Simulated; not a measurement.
Reactions of C2H4AlF3O (`FC(F)(F)C[O][AlH2]`).

Calculated with an electronic-structure code (gas phase, PBE0-D4/def2-TZVP geometries, no zero-point term in ΔE). CCSD(T)/CBS is the MP2 limit (def2-TZVPP, def2-QZVPP) plus CCSD(T) − MP2 in def2-TZVPP, frozen cores. This one scheme is used for every species, atoms too. For atomizations the MP2-based limit and the directly extrapolated one differ by several kJ/mol either way, and by 10 to 25 for some Ge, Se and Sn compounds, so smaller differences from it don't rank the levels. DFT in def2-TZVPP. No spin–orbit coupling; open shells (•) take unrestricted orbitals. Spin–orbit coupling would lower the free atoms: a little for Al, C, F, O. Elements past krypton have def2 core potentials. For Sn outer-core shells are correlated without core-valence functions, so the limit isn't a true one: a few kJ/mol of doubt a bond, and 10 to 20 or more in all where bonds break to atoms. Each species was taken in one conformer, which may not be the lowest. Close contacts that the SMILES don't draw, and that count in the energies: Al···F 2.25 Å in `FC(F)(F)C[O][AlH2]`; H···Al 1.95 Å in `BN([SiH3])[CH2][AlH2]`; S···Al 2.50 Å in `[AlH2][O]CS[SiH3]`; O···B 1.68 Å in `BCO`.

```
                                                                      reaction  CCSD(T)/CBS(def2) (eV)
 `FC(F)(F)C[O][AlH2]` + `BN(C)[SiH3]` → `BN([SiH3])[CH2][AlH2]` + `OCC(F)(F)F`                    1.35
`FC(F)(F)C[O][AlH2]` + `[OH][SnH2][F]` → `[F][SnH2][O]C(F)(F)F` + `C[O][AlH2]`                       ?
         `FC(F)(F)C[O][AlH2]` + `N[SiH2]S` → `N[SiH2][S][AlH2]` + `OCC(F)(F)F`                       ?
                          `FC(F)(F)C[O][AlH2]` → Al• + 2 C• + 3 F• + 4 H• + O•                       ?
             `FC(F)(F)C[O][AlH2]` + `[SiH3]S` → `[AlH2][O]CS[SiH3]` + `FC(F)F`                    0.10
      `FC(F)(F)C[O][AlH2]` + `[NH2][AlH2]` → `[AlH2][NH][AlH2]` + `OCC(F)(F)F`                    0.43
                  `FC(F)(F)C[O][AlH2]` + CH₃NH₂ → `CNCC(F)(F)F` + `[OH][AlH2]`                   -0.31
                        `FC(F)(F)C[O][AlH2]` → `[CH2]C(F)(F)F`• + `[O][AlH2]`•                    4.50
                  `FC(F)(F)C[O][AlH2]` + `NCS` → `[AlH2][NH]CS` + `OCC(F)(F)F`                    0.35
                  `FC(F)(F)C[O][AlH2]` + `BCO` → `OC[BH][AlH2]` + `OCC(F)(F)F`                    1.81
```

**Question.** Fill in the missing values. (Best estimate.)

**Answer.** The program gave: `FC(F)(F)C[O][AlH2]` + `[OH][SnH2][F]` → `[F][SnH2][O]C(F)(F)F` + `C[O][AlH2]`: +0.06 eV; `FC(F)(F)C[O][AlH2]` + `N[SiH2]S` → `N[SiH2][S][AlH2]` + `OCC(F)(F)F`: +0.09 eV; `FC(F)(F)C[O][AlH2]` → Al• + 2 C• + 3 F• + 4 H• + O•: +42.93 eV.

Largest T1 diagnostic: 0.018, for `[O][AlH2]`•.

Wall-clock times of runs on species here (4 to 14 atoms): PBE0-D4/def2-TZVPP single point (23 runs), 0.65 to 6.5 s each on 2 to 4 threads, plus one NVIDIA H100 GPU for one of the runs; PBE0-D4/def2-TZVP relaxation (23 runs), 2.9 s to 3.4 min each on 2 to 4 threads, plus one NVIDIA H100 GPU for 2 of the runs; CCSD(T)/def2-TZVPP single point (23 runs), 2.9 s to 17 min each on 2 to 4 threads, plus one NVIDIA H100 GPU for 3 of the runs; PBE0-D4/def2-TZVP vibrational analysis (20 runs), 11 s to 4.2 min each on 2 to 4 threads, plus one NVIDIA H100 GPU for one of the runs. They ran on various AMD EPYC, Arm Neoverse and Intel Xeon processors (where recorded). Some hosts and some GPUs were shared with other jobs. The program was a development build.
